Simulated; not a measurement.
Geometry optimisation, DFT LDA, scalar-relativistic, plane waves, PAW.

The input (input.yaml):

```yaml
crystal:
  lattice:
    - [7.67918, 0.0, 0.0]
    - [0.0, 7.67918, 0.0]
    - [0.0, 0.0, 20.219735]
  atoms:
    - { symbol: H, position: [0.40939201, 0.0, 0.04945663] }
    - { symbol: H, position: [0.09060797, 0.0, 0.04945663] }
    - { symbol: H, position: [0.90939198, 0.0, 0.04945663] }
    - { symbol: H, position: [0.59060795, 0.0, 0.04945663] }
    - { symbol: H, position: [0.40939201, 0.49999998, 0.04945663] }
    - { symbol: H, position: [0.09060797, 0.49999998, 0.04945663] }
    - { symbol: H, position: [0.90939198, 0.49999998, 0.04945663] }
    - { symbol: H, position: [0.59060795, 0.49999998, 0.04945663] }
    - { symbol: Si, position: [0.24999999, 0.0, 0.09226135] }
    - { symbol: Si, position: [0.74999997, 0.0, 0.09226135] }
    - { symbol: Si, position: [0.24999999, 0.49999998, 0.09226135] }
    - { symbol: Si, position: [0.74999997, 0.49999998, 0.09226135] }
    - { symbol: Si, position: [0.24999999, 0.24999999, 0.15939873] }
    - { symbol: Si, position: [0.74999997, 0.24999999, 0.15939873] }
    - { symbol: Si, position: [0.24999999, 0.74999997, 0.15939873] }
    - { symbol: Si, position: [0.74999997, 0.74999997, 0.15939873] }
    - { symbol: Si, position: [0.0, 0.24999999, 0.2265361] }
    - { symbol: Si, position: [0.49999998, 0.24999999, 0.2265361] }
    - { symbol: Si, position: [0.0, 0.74999997, 0.2265361] }
    - { symbol: Si, position: [0.49999998, 0.74999997, 0.2265361] }
    - { symbol: Si, position: [0.0, 0.0, 0.29367348] }
    - { symbol: Si, position: [0.49999998, 0.0, 0.29367348] }
    - { symbol: Si, position: [0.0, 0.49999998, 0.29367348] }
    - { symbol: Si, position: [0.49999998, 0.49999998, 0.29367348] }
    - { symbol: Si, position: [0.24999999, 0.09690689, 0.3558652] }
    - { symbol: Si, position: [0.74999997, 0.09690689, 0.3558652] }
    - { symbol: Si, position: [0.24999999, 0.40309309, 0.3558652] }
    - { symbol: Si, position: [0.74999997, 0.40309309, 0.3558652] }
    - { symbol: Cl, position: [0.74999997, -0.00124223, 0.45597707] }
    - { symbol: Cl, position: [0.24999999, 0.5012422, 0.45597707] }
    - { symbol: Cl, position: [0.74999997, 0.5012422, 0.45597707] }
    - { symbol: B, position: [0.59206196, -0.0073533, 0.44064551], spin: 1.0 }
magnetization:
  spin_polarized: true
basis:
  ecutwfc: 420.0
kpoints:
  mp_grid: { grid: [2, 2, 1] }
hamiltonian:
  xc: lda
  pseudopotentials: { kind: paw, paw: { folder: soft_1 } }
scf:
  occupations: { method: gaussian, width: 0.05 }
  lower_state_search: "off"
relax:
  f_tol: 0.03
  max_steps: 60
  adjacent_minimum: "off"
  constraints: [{ sites: [0, 1, 2, 3, 4, 5, 6, 7, 8, 9, 10, 11] }]
```

Launched with:

```bash
$ dft run input.yaml --threads 4 --pin off --max-ram 10240MiB --backend cpu --events-out ev --progress --plain --runs-dir out
```

Task: Where does it end, and by what steps?

Result: The run converged. Limits of this set-up: thin slab, slab without dipole correction, PAW files made for another functional. After 24 steps the energy has fallen by 11.423 eV; Cl29 moved furthest, 2.71 Å. The start is strongly strained (largest force component 38 eV/Å), so its close contacts needn't be bonds. Parted: Si26–Cl29 (2.16 → 3.25 Å). Joined: Si22–B32 (3.06 → 2.19 Å), Si25–B32 (3.24 → 2.02 Å).

```
step  energy less start (eV)  largest force component (eV/Å)  accepted
   0                  0.0000                          37.841       yes
   1                 -5.8299                          13.590       yes
   2                 -8.2517                           3.036       yes
   3                 -9.1333                           0.874       yes
   4                 -9.5266                           1.331       yes
   5                 -9.8148                           1.150       yes
   6                -10.0664                           0.891       yes
   7                -10.3069                           0.697       yes
   8                -10.5304                           0.588       yes
   9                -10.6996                           0.525       yes
  10                -10.8318                           0.448       yes
  11                -10.9403                           0.342       yes
  12                -11.0217                           0.266       yes
  13                -11.0964                           0.343       yes
  14                -11.1551                           0.148       yes
  15                -11.1999                           0.327       yes
  16                -11.2452                           0.124       yes
  17                -11.2860                           0.203       yes
  18                -11.3282                           0.189       yes
  19                -11.3688                           0.196       yes
  20                -11.4046                           0.143       yes
  21                -11.4152                           0.227       yes
  22                -11.4180                           0.070       yes
  23                -11.4230                           0.055       yes
  24                -11.4233                           0.006       yes
```

```xyz
32
Lattice="7.6792 0.0000 0.0000 0.0000 7.6792 0.0000 0.0000 0.0000 20.2197" Properties=species:S:1:pos:R:3
H 3.144 0.000 1.000
H 0.696 0.000 1.000
H 6.983 0.000 1.000
H 4.535 0.000 1.000
H 3.144 3.840 1.000
H 0.696 3.840 1.000
H 6.983 3.840 1.000
H 4.535 3.840 1.000
Si 1.920 0.000 1.865
Si 5.759 0.000 1.865
Si 1.920 3.840 1.865
Si 5.759 3.840 1.865
Si 1.890 1.924 3.147
Si 5.789 1.924 3.147
Si 1.885 5.753 3.232
Si 5.794 5.753 3.232
Si 0.000 1.833 4.514
Si 3.840 2.071 4.379
Si 0.000 5.748 4.687
Si 3.840 5.735 4.520
Si 0.000 0.023 6.077
Si 3.840 0.114 5.551
Si 0.000 3.714 5.885
Si 3.840 3.846 5.924
Si 2.100 0.739 7.062
Si 5.579 0.739 7.062
Si 1.933 3.095 7.042
Si 5.747 3.095 7.042
Cl 3.840 -1.698 8.315
Cl 1.810 3.583 9.043
Cl 5.869 3.582 9.043
B 3.840 -0.028 7.737
```

Whether the end is a true minimum wasn't checked by a vibrational analysis.

The run took 6.2 min on 4 threads of Arm Neoverse V1 (shared host), peak memory 2.5 GiB.
